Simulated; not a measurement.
Reaction (substitution at a C–B bond): `C[B](C)[ZnH]` + `[CH3][In]([OH])[F]` → `C[O][In]([CH3])[F]` + `C[BH][ZnH]`

Computed with an electronic-structure code on PBE0-D4/def2-TZVP structures; ΔE is electronic, products minus reactants. CCSD(T)/CBS is the MP2 limit (def2-TZVPP, def2-QZVPP) plus CCSD(T) − MP2 in def2-TZVPP, frozen cores. DFT in def2-TZVPP. def2 core potentials past Kr. For In outer-core shells are correlated without core-valence functions, which leaves a few kJ/mol of doubt a bond. Scalar relativity is left out up to krypton. One conformer a species, not always the lowest.

Task: Is it downhill or uphill in electronic energy at CCSD(T)/CBS, and by how much? (Estimate.)

Result: the program gave: Uphill: ΔE = +1.06 eV.

Task: What do these levels give: LDA (SPW92), PBE-D4, B2PLYP, revPBE, BLYP, r2SCAN, r2SCANh, MP2/def2-SVP, CCSD/def2-SVP, MP2/def2-QZVPP, HF/CBS(def2), CCSD/CBS(def2)? (Estimate.)

Result: the program gave: LDA (SPW92) 1.10, PBE-D4 1.07, B2PLYP 1.02, revPBE 1.04, BLYP 0.97, r2SCAN 1.06, r2SCANh 1.07, MP2/def2-SVP 0.99, CCSD/def2-SVP 0.89, MP2/def2-QZVPP 1.12, HF/CBS(def2) 0.85, CCSD/CBS(def2) 1.04 eV.

Largest T1 diagnostic among the species: 0.016.

In def2-TZVPP, CCSD(T) changes the Hartree–Fock value by +0.17 eV (the triples alone add +0.02 eV) and MP2 changes it by +0.25 eV. Leaving LDA and LC-ωPBE aside and taking each functional with its dispersion term where it has one, the values, not all of them listed here, spread over 0.10 eV, from BHLYP-D4 to PBE-QIDH. LDA lies +0.04 eV from PBE without D4. At CCSD(T), def2-SVP lies −0.16 eV from the extrapolated value and def2-TZVPP −0.03 eV.

Wall times of runs on species here (8 to 11 atoms): LC-wPBE/def2-TZVPP single point (3 runs), 2.4 to 3 s each; BHLYP-D4/def2-TZVPP single point (4 runs), 2.2 to 3.3 s each; MP2/def2-QZVPP single point (2 runs), 18 to 23 s each; CCSD(T)/def2-TZVPP single point (2 runs), 2.5 to 5.6 min each. They ran on 2 to 4 threads of Arm Neoverse V1 or Arm Neoverse V2 (where recorded). Some hosts were shared, so the times are rough. The program was a development build.
